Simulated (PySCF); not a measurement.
This PySCF input asks for the NMR shieldings of `O1[C@H](S(C)(=O)=O)CC1=O`, C$_{4}$H$_{6}$O$_{4}$S; the geometry comes from GFN2-xTB.

```python
import basis_set_exchange as bse
import numpy as np
from pyscf import gto, dft
from pyscf.prop import nmr

atoms = """
C     2.162352    0.495527   -0.042427
S     0.941594   -0.408494    0.933742
O     1.229926   -0.263715    2.332272
O     0.790905   -1.734086    0.410111
C    -0.634359    0.496812    0.589979
C    -1.835320   -0.440203    0.542226
C    -1.761626   -0.160442   -0.946756
O    -2.331746   -0.486718   -1.928288
O    -0.705133    0.710005   -0.816662
H     1.775148    0.585459   -1.048935
H     2.310551    1.462042    0.420073
H     3.078308   -0.082235   -0.031611
H    -0.673471    1.411801    1.176811
H    -2.744351   -0.107590    1.036437
H    -1.607191   -1.470174    0.811528
"""
names = dict.fromkeys(["C", "S", "O", "H"], "pcSseg-1")
basis = {el: gto.basis.parse(bse.get_basis(n, elements=[el], fmt="nwchem")) for el, n in names.items()}
mol = gto.M(atom=atoms, basis=basis, charge=0, verbose=0)
mf = dft.RKS(mol, xc="PBE0")
mf.grids.level = 2
mf.grids.alignment = dft.numint.BLKSIZE   # the property module wants whole blocks of grid points
mf.conv_tol = 1e-9
mf.kernel()

calc = nmr.RKS(mf)   # GIAO
C = mf.mo_coeff
Co = C[:, mf.mo_occ > 0]
resp = mf.gen_response(singlet=True, hermi=2)
def vind(x):   # induced exchange potential for any number of trial vectors
    d = np.einsum("pi,xij,qj->xpq", C, 2 * x.reshape(-1, C.shape[1], Co.shape[1]), Co, optimize=True)
    return np.einsum("xpq,pi,qj->xij", resp(d - d.transpose(0, 2, 1)), C, Co, optimize=True).ravel()
mo1, _ = nmr.rhf.solve_mo1(calc, with_cphf=vind)
sigma = calc.kernel(mo1)
for i, s in enumerate(sigma):   # ppm
    print("%2d %-2s %9.2f" % (i, mol.atom_pure_symbol(i), np.trace(s) / 3))
```

Q: What are the results?

A: 
```
 0 C     145.30
 1 S     196.93
 2 O     122.69
 3 O     142.89
 4 C     102.12
 5 C     144.18
 6 C      17.97
 7 O    -114.11
 8 O      34.08
 9 H      28.46
10 H      29.35
11 H      28.82
12 H      26.90
13 H      28.04
14 H      27.56
```

These numbers come from an equivalent density-fitted implementation of the same equations, which agrees with the script to about 0.01 ppm for H and up to a few tenths of a ppm for heavy atoms, so last digits may differ.

Q: Turn these shieldings into chemical shifts. δ = σ(ref) − σ, references computed at the same level: 13C (σref 186.93) and 1H (σref 31.72) against TMS; 33S (σref 503.73) against CS2; 17O (σref 336.08) vs H2O.

A: Averaging equivalent atoms: C 6: 169.0; C 4: 84.8; C 5: 42.7; C 0: 41.6; S 1: 307; O 7: 450.2; O 8: 302.0; O 2: 213.4; O 3: 193.2; H 12: 4.81; H 14: 4.15; H 13: 3.68; H 9/10/11: 2.84 ppm. Unscaled 17O shifts of doubly bonded oxygen tend to come out too high, by tens of ppm or more. Experimental scales use liquid or dissolved standards, which lie at an offset from isolated H2O (liquid H2O: subtract about 36 ppm).

Size and cost of the density-fitted run: 190 basis functions, 57 s wall time on 1 thread of an Arm Neoverse N1, shared host; peak memory 0.81 GiB.
